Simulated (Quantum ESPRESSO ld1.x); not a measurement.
The numbers below are computed, except where a source is named.
All-electron atom: Th V in [Rn] (the NIST ground configuration). Level of theory: Dirac Kohn-Sham, revPBE, spin-unpolarised, spherical densities, point nucleus (ld1.x of Quantum ESPRESSO 7.5).

Unscreened Slater integrals over Kohn-Sham orbitals (cm^-1). Large and small components are both included.

F0(6p3/2,6p3/2): 105910
F2(6p3/2,6p3/2): 58475
F0(6p3/2,6p1/2): 111110
G2(6p3/2,6p1/2): 58446
F0(6p3/2,6s1/2): 115390
G1(6p3/2,6s1/2): 70043
F0(6p3/2,5d5/2): 128330
F2(6p3/2,5d5/2): 43582
G1(6p3/2,5d5/2): 12983
G3(6p3/2,5d5/2): 12520
F0(6p1/2,6p1/2): 117630
F0(6p1/2,6s1/2): 123110
G1(6p1/2,6s1/2): 84819
F0(6p1/2,5d5/2): 140240
G3(6p1/2,5d5/2): 18585
F0(6s1/2,6s1/2): 129760
F0(6s1/2,5d5/2): 151670
G2(6s1/2,5d5/2): 28393
F0(5d5/2,5d5/2): 209760
F2(5d5/2,5d5/2): 111300
F4(5d5/2,5d5/2): 75706

Timing: the calculation behind this took 0.91 s of wall time on one thread (processor not recorded).
